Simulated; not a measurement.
Isolated molecules relaxed with PBE0-D4/def2-TZVP; ΔE leaves out vibrations. CCSD(T)/CBS adds triple-zeta CCSD(T) − MP2 to the extrapolated MP2 energy (def2 sets, frozen cores). This one scheme is used for every species. Functionals use def2-TZVPP. Each species was taken in one conformer, which may not be the lowest.

Reaction (ligand exchange at the Si–S bond): `F[SiH2]SS` + `O=CO` → `O=CO[SiH2]F` + `SS`

Q: Is it downhill or uphill in electronic energy at CCSD(T)/CBS, and by how much? (An estimate is asked.)

A: the program gave: Downhill: ΔE = -30.5 kJ/mol.

Q: What do these levels give: PBE-D4, revPBE-D4, r2SCAN, SCS-MP2/def2-TZVPP, CCSD/def2-TZVPP, MP2/CBS(def2)? (Best estimate.)

A: Computed: PBE-D4 -11.6, revPBE-D4 -11.8, r2SCAN -25.0, SCS-MP2/def2-TZVPP -35.5, CCSD/def2-TZVPP -37.6, MP2/CBS(def2) -25.9 kJ/mol.

Largest T1 diagnostic among the species: 0.016.

The D4 term adds +3.8 kJ/mol with B3LYP and +1.9 kJ/mol with PBE0; it sums over pairs of atoms, weighted by their polarisabilities, and B3LYP, whose exchange is more repulsive, gets the larger term. From BLYP to BHLYP (50 % exact exchange), in def2-TZVPP and without D4, ΔE moves by −10.3 kJ/mol.

B3LYP here is the variant with VWN-RPA as its local correlation; programs differ in this.

Wall-clock times of runs on species here (4 to 8 atoms): revPBE-D4/def2-TZVPP single point (4 runs), 0.55 to 2.1 s each; PBE0-D4/def2-TZVP vibrational analysis (4 runs), 11 s to 1.7 min each. They ran on 2 threads of various AMD EPYC, Arm Neoverse and Intel Xeon processors. The hosts were shared, and the program was a development build.
